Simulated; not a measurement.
Species: Cs+. Configuration: [Kr] 4d9.5 5s2 5p6 5d0.5 (fractional occupations, a model configuration). All-electron calculation, scalar-relativistic Kohn-Sham, revPBE, spin-polarised, spherical densities, finite nucleus; open shells are filled with parallel spins first (spin-orbit coupling, left out, can overturn this in heavy ions); Fermi nuclear charge, rms radius 4.8041 fm. Program: a radial shooting solver on a logarithmic mesh with Libxc functionals.

Unscreened Slater integrals over Kohn-Sham orbitals (hartree). They are taken over the spin-up orbitals.

integral,value
"F0(5d,5d)",0.25930
"F2(5d,5d)",0.13013
"F4(5d,5d)",0.084108
"F0(5d,5p)",0.31697
"F2(5d,5p)",0.13830
"G1(5d,5p)",0.15094
"G3(5d,5p)",0.092289
"F0(5d,5s)",0.32716
"G2(5d,5s)",0.086880
"F0(5d,4d)",0.34851
"F2(5d,4d)",0.054657
"F4(5d,4d)",0.020996
"G0(5d,4d)",0.011058
"G2(5d,4d)",0.013077
"G4(5d,4d)",0.010660
"F0(5p,5p)",0.44791
"F2(5p,5p)",0.24102
"F0(5p,5s)",0.48181
"G1(5p,5s)",0.32016
"F0(5p,4d)",0.56172
"F2(5p,4d)",0.15640
"G1(5p,4d)",0.045420
"G3(5p,4d)",0.043360
"F0(5s,5s)",0.52705
"F0(5s,4d)",0.64508
"G2(5s,4d)",0.073628
"F0(4d,4d)",1.0878
"F2(4d,4d)",0.55361
"F4(4d,4d)",0.36933

Derived for the open shells (J is the average intra-shell exchange parameter used in DFT+U). 4d: Racah B = F2/49 - 5 F4/441 = 0.007111 hartree, C = 35 F4/441 = 0.02931 hartree, C/B = 4.12, F4/F2 = 0.667, J = (F2 + F4)/14 = 0.06592 hartree. 5d: Racah B = F2/49 - 5 F4/441 = 0.001702 hartree, C = 35 F4/441 = 0.006675 hartree, C/B = 3.92, F4/F2 = 0.646, J = (F2 + F4)/14 = 0.01530 hartree.

Time and hardware: the run behind this needed 0.29 s on one thread (processor not recorded).
